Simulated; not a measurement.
Input (MP2/def2-TZVP):

Input:
```yaml
crystal:
  periodic: [false, false, false]
  atoms:
    - {symbol: Rb, position_ang: [-0.00000000, -0.00000000, -0.41833162]}
    - {symbol: O, position_ang: [0.00000000, 0.00000000, 1.93478374]}
basis:
  gaussian:
    orbitals: def2-TZVP
magnetization: {spin_polarized: true, initial_magnetization: 1}
correlation: {method: mp2, electrons: outside_noble_gas}
relax: {f_tol: 0.003, max_steps: 100}
```

Output:

```
Functional definition: HF
these checks for a lower state are left out or cut short: cluster_reference
integrals: 0.02 GiB planned
557 factors; integrals over basis functions are off by at most 2.2e-4 eV
mean field: 0.11 GiB planned
mean field evaluation 1: about -2681.8194 eV, gradient 2.4e1 eV
mean field evaluation 2: about -2681.8216 eV, gradient 2.4e1 eV
mean field evaluation 4: about -2684.3426 eV, gradient 1.5e0 eV
mean field evaluation 8: about -2684.3596 eV, gradient 2.5e-4 eV
mean field evaluation 16: about -2684.2449 eV, gradient 7.0e-2 eV
mean field evaluation 32: about -2684.2515 eV, gradient 9.8e-1 eV
mean field evaluation 64: about -2684.2450 eV, gradient 1.4e-6 eV
mean field -2684.35956637 eV, -98.6483945397 hartree, gradient 9.2e-7 eV, S^2 0.762259; 10 other end points of the search recorded, 0 dependent functions left out
5 core orbitals not correlated, not the lowest: weight in the atoms' cores, before any rotation towards them, 0.888 or more for the frozen orbitals, at most 0.111 for the correlated occupied ones
reference -2684.35956637 eV, -98.6483945397 hartree; 4, 3 occupied and 55, 56 virtual orbitals, 557 factors
densities: 0.10 GiB planned
second order -5.56880539 eV of doubles, -0.00000000 eV of singles
the calculation of the forces begins
relax step   1: F+E_penalty+E_count = -2689.92837176 eV  Δ(F+E_penalty+E_count) = +0.000e0 eV  max|allowed force component| = 4.261e-1 eV/Å  Δτ_max = 0.0000 Å  (330 SCF iters, accepted)
these checks for a lower state are left out or cut short: starts, cluster_reference, orbital_swaps, neighbouring_geometries, increment
integrals: 0.02 GiB planned
557 factors; integrals over basis functions are off by at most 2.4e-4 eV
mean field: 0.11 GiB planned
mean field evaluation 96: about -2684.3486 eV, gradient 3.7e-6 eV
mean field -2684.34864134 eV, -98.6479930525 hartree, gradient 9.4e-7 eV, S^2 0.762317; 0 other end points of the search recorded, 0 dependent functions left out
5 core orbitals not correlated, not the lowest: weight in the atoms' cores, before any rotation towards them, 0.910 or more for the frozen orbitals, at most 0.089 for the correlated occupied ones
reference -2684.34864134 eV, -98.6479930525 hartree; 4, 3 occupied and 55, 56 virtual orbitals, 557 factors
densities: 0.10 GiB planned
second order -5.58742297 eV of doubles, -0.00000000 eV of singles
the calculation of the forces begins
relax step   2: F+E_penalty+E_count = -2689.93606431 eV  Δ(F+E_penalty+E_count) = -7.693e-3 eV  max|allowed force component| = 2.255e-1 eV/Å  Δτ_max = 0.0481 Å  (37 SCF iters, accepted)
these checks for a lower state are left out or cut short: starts, cluster_reference, orbital_swaps, neighbouring_geometries, increment
integrals: 0.02 GiB planned
557 factors; integrals over basis functions are off by at most 2.3e-4 eV
mean field: 0.11 GiB planned
mean field -2684.36065919 eV, -98.6484347001 hartree, gradient 2.1e-6 eV, S^2 0.762295; 0 other end points of the search recorded, 0 dependent functions left out
5 core orbitals not correlated, not the lowest: weight in the atoms' cores, before any rotation towards them, 0.901 or more for the frozen orbitals, at most 0.098 for the correlated occupied ones
reference -2684.36065919 eV, -98.6484347001 hartree; 4, 3 occupied and 55, 56 virtual orbitals, 557 factors
densities: 0.10 GiB planned
second order -5.57965107 eV of doubles, -0.00000000 eV of singles
the calculation of the forces begins
relax step   3: F+E_penalty+E_count = -2689.94031025 eV  Δ(F+E_penalty+E_count) = -4.246e-3 eV  max|allowed force component| = 3.443e-2 eV/Å  Δτ_max = 0.0214 Å  (35 SCF iters, accepted)
these checks for a lower state are left out or cut short: starts, cluster_reference, orbital_swaps, neighbouring_geometries, increment
integrals: 0.02 GiB planned
557 factors; integrals over basis functions are off by at most 2.3e-4 eV
mean field: 0.11 GiB planned
mean field -2684.35977135 eV, -98.6484020729 hartree, gradient 1.3e-6 eV, S^2 0.762298; 0 other end points of the search recorded, 0 dependent functions left out
5 core orbitals not correlated, not the lowest: weight in the atoms' cores, before any rotation towards them, 0.902 or more for the frozen orbitals, at most 0.097 for the correlated occupied ones
reference -2684.35977135 eV, -98.6484020729 hartree; 4, 3 occupied and 55, 56 virtual orbitals, 557 factors
densities: 0.10 GiB planned
second order -5.58062949 eV of doubles, -0.00000000 eV of singles
the calculation of the forces begins
relax step   4: F+E_penalty+E_count = -2689.94040084 eV  Δ(F+E_penalty+E_count) = -9.059e-5 eV  max|allowed force component| = 8.284e-4 eV/Å  Δτ_max = 0.0026 Å  (30 SCF iters, accepted)
these checks for a lower state are left out or cut short: cluster_reference
integrals: 0.02 GiB planned
557 factors; integrals over basis functions are off by at most 2.3e-4 eV
mean field: 0.11 GiB planned
mean field evaluation 128: about -2684.3586 eV, gradient 3.4e-1 eV
mean field evaluation 160: about -2684.3078 eV, gradient 6.4e-4 eV
mean field evaluation 192: about -2684.3337 eV, gradient 2.7e0 eV
mean field evaluation 224: about -2682.8602 eV, gradient 4.3e0 eV
mean field -2684.35977135 eV, -98.6484020729 hartree, gradient 1.3e-6 eV, S^2 0.762298; 12 other end points of the search recorded, 0 dependent functions left out
5 core orbitals not correlated, not the lowest: weight in the atoms' cores, before any rotation towards them, 0.902 or more for the frozen orbitals, at most 0.097 for the correlated occupied ones
reference -2684.35977135 eV, -98.6484020729 hartree; 4, 3 occupied and 55, 56 virtual orbitals, 557 factors
densities: 0.10 GiB planned
second order -5.58062949 eV of doubles, -0.00000000 eV of singles
the calculation of the forces begins
Total energy: -2689.94040084 eV, -98.8534864238 hartree
Atom 0 at     0.000000     0.000000    -0.447631 Å, force    -0.000000    -0.000000    -0.000828 eV/Å
Atom 1 at    -0.000000    -0.000000     1.964083 Å, force     0.000000     0.000000     0.000828 eV/Å
Dipole moment:    -0.000000    -0.000000    -1.988744 e Å
Checks for a lower state left out: cluster_reference
```
